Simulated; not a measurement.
Species: Rf I. Configuration: [Rn] 5f14 6d2 7s2 (the NIST ground configuration). Calculated with a radial shooting solver on a logarithmic mesh with Libxc functionals: scalar-relativistic Kohn-Sham, Slater X-alpha with alpha = 0.852, spin-polarised, spherical densities, point nucleus; open shells are filled with parallel spins first (spin-orbit coupling, left out, can overturn this in heavy ions).

Unscreened Slater integrals over Kohn-Sham orbitals (eV). They are taken over the spin-up orbitals.

integral,value
"F0(6d,6d)",9.5734
"F2(6d,6d)",4.8319
"F4(6d,6d)",3.1308
"F0(6d,7s)",8.4764
"G2(6d,7s)",3.5132
"F0(6d,5f)",12.463
"F2(6d,5f)",3.2534
"F4(6d,5f)",1.5674
"G1(6d,5f)",1.4123
"G3(6d,5f)",1.1086
"G5(6d,5f)",0.84852
"F0(6d,6p)",11.768
"F2(6d,6p)",5.1048
"G1(6d,6p)",5.3416
"G3(6d,6p)",3.3062
"F0(7s,7s)",7.8502
"F0(7s,5f)",10.046
"G3(7s,5f)",0.44159
"F0(7s,6p)",9.6556
"G1(7s,6p)",1.0464
"F0(5f,5f)",26.737
"F2(5f,5f)",13.332
"F4(5f,5f)",8.7536
"F6(5f,5f)",6.4497
"F0(5f,6p)",19.661
"F2(5f,6p)",8.1525
"G2(5f,6p)",4.7187
"G4(5f,6p)",3.5632
"F0(6p,6p)",16.922
"F2(6p,6p)",9.2249

Derived for the open shells (J is the average intra-shell exchange parameter used in DFT+U). 6d: Racah B = F2/49 - 5 F4/441 = 0.06311 eV, C = 35 F4/441 = 0.2485 eV, C/B = 3.94, F4/F2 = 0.648, J = (F2 + F4)/14 = 0.5688 eV.

Cost: the run behind this took 0.44 s on one thread (processor not recorded).
